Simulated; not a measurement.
Species: Th V. Configuration: [Rn]. All-electron calculation, scalar-relativistic Kohn-Sham, BLYP, spin-polarised, spherical densities, finite nucleus; Fermi nuclear charge, rms radius 5.7848 fm. Program: a radial shooting solver on a logarithmic mesh with Libxc functionals. Some entries of the table are withheld. Estimate them.

| orbital | occ. | eigenvalue (hartree) | <r^2> (bohr^2) | r(max) (bohr) |
|---|---|---|---|---|
| 1s | 2 | -4040.690 | 0.0002786 | (1) |
| 2s | 2 | -750.3904 | 0.004174 | 0.04996 |
| 2p | 6 | -628.6523 | 0.003689 | 0.04243 |
| 3s | 2 | (2) | 0.02673 | 0.1412 |
| 3p | 6 | -154.9853 | 0.02842 | 0.1434 |
| 3d | 10 | -124.3601 | 0.02364 | 0.1171 |
| 4s | 2 | -48.42006 | 0.1242 | 0.3150 |
| 4p | 6 | -37.29318 | (3) | 0.3355 |
| 4d | 10 | (4) | 0.1581 | 0.3390 |
| 4f | 14 | -13.32670 | 0.1610 | 0.2962 |
| 5s | 2 | -11.61166 | 0.5431 | 0.6596 |
| 5p | 6 | -8.21560 | 0.6902 | (5) |
| 5d | 10 | -4.54943 | (6) | 0.8337 |
| 6s | 2 | -2.87161 | 2.559 | 1.406 |
| 6p | 6 | -2.01476 | 3.666 | 1.656 |

Answer. 
(1) 1s r(max) (bohr): 0.008453
(2) 3s eigenvalue (hartree): -188.9959
(3) 4p <r^2> (bohr^2): 0.1443
(4) 4d eigenvalue (hartree): -25.71921
(5) 5p r(max) (bohr): 0.7323
(6) 5d <r^2> (bohr^2): 0.9766

Cost: the run behind this took 0.39 s of wall time on one thread (processor not recorded).
